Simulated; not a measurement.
The numbers below are computed, except where a source is named.
Ionisation ladder of nobelium, from No66+ to No87+. Each ion is in the ground configuration listed by NIST, and IE = E(next ion) - E(this ion). Level of theory: scalar-relativistic Kohn-Sham, PBE, spin-unpolarised, spherical densities, point nucleus (a radial shooting solver on a logarithmic mesh with Libxc functionals).

| species | configuration | E (hartree) | IE, Delta-SCF (eV) | <r> HOMO (bohr) | IE, NIST (eV) | kind | error (eV) |
|---|---|---|---|---|---|---|---|
| No66+ | [Kr] | -32801.7229 | 4992.3 | 0.264 | 4850 | theory | +142.3 |
| No67+ | [Ar] 3d10 4s2 4p5 | -32618.2582 | 5080.4 | 0.263 | 4930 | theory | +150.4 |
| No68+ | [Ar] 3d10 4s2 4p4 | -32431.5557 | 5168.7 | 0.262 | 5030 | theory | +138.7 |
| No69+ | [Ar] 3d10 4s2 4p3 | -32241.6088 | 5257.1 | 0.261 | 5110 | theory | +147.1 |
| No70+ | [Ar] 3d10 4s2 4p2 | -32048.4133 | 5345.6 | 0.260 | 5750 | theory | -404.4 |
| No71+ | [Ar] 3d10 4s2 4p1 | -31851.9669 | 5434.1 | 0.259 | 5850 | theory | -415.9 |
| No72+ | [Ar] 3d10 4s2 | -31652.2673 | 6154.1 | 0.243 | 6110 | theory | +44.1 |
| No73+ | [Ar] 3d10 4s1 | -31426.1092 | 6249.0 | 0.243 | 6210 | theory | +39.0 |
| No74+ | [Ar] 3d10 | -31196.4615 | 9811.6 | 0.117 | 9680 | theory | +131.6 |
| No75+ | [Ar] 3d9 | -30835.8906 | 10009.8 | 0.117 | 9860 | theory | +149.8 |
| No76+ | [Ar] 3d8 | -30468.0363 | 10209.5 | 0.116 | 10060 | theory | +149.5 |
| No77+ | [Ar] 3d7 | -30092.8446 | 10410.6 | 0.116 | 10270 | theory | +140.6 |
| No78+ | [Ar] 3d6 | -29710.2625 | 10613.1 | 0.115 | 10470 | theory | +143.1 |
| No79+ | [Ar] 3d5 | -29320.2376 | 10817.0 | 0.114 | 10660 | theory | +157.0 |
| No80+ | [Ar] 3d4 | -28922.7189 | 11022.3 | 0.114 | 11200 | theory | -177.7 |
| No81+ | [Ar] 3d3 | -28517.6565 | 11228.9 | 0.113 | 11410 | theory | -181.1 |
| No82+ | [Ar] 3d2 | -28105.0022 | 11436.8 | 0.113 | 11630 | theory | -193.2 |
| No83+ | [Ar] 3d1 | -27684.7093 | 11645.8 | 0.112 | 11840 | theory | -194.2 |
| No84+ | [Ar] | -27256.7337 | 12862.4 | 0.124 | 12420 | theory | +442.4 |
| No85+ | [Ne] 3s2 3p5 | -26784.0501 | 13051.8 | 0.124 | 12600 | theory | +451.8 |
| No86+ | [Ne] 3s2 3p4 | -26304.4057 | 13241.5 | 0.123 | 12800 | theory | +441.5 |
| No87+ | [Ne] 3s2 3p3 | -25817.7889 | 13431.4 | 0.123 | 12980 | theory | +451.4 |

Reference values: NIST Atomic Spectra Database (exp. = measured, semi-emp. = semi-empirical, theory = theoretical value adopted there). The ionisation energy per charge of the ion left behind rises most, in proportion, at No74+ ([Ar] 3d10), from 84.446 to 130.82 eV. Spin polarisation and multiplet splitting are left out, so open shells lie too high by an amount that depends on their filling. Spin-orbit splitting is averaged out at the scalar-relativistic level.

Beside tabulated values, note that spin-unpolarised runs miss the spin-polarisation part of the exchange energy of open shells, and scalar-relativistic runs lack spin-orbit coupling.

Time and hardware: 23 timed runs behind this took 0.06 to 0.11 s of wall time each (median 0.08 s), on one thread (processor not recorded).
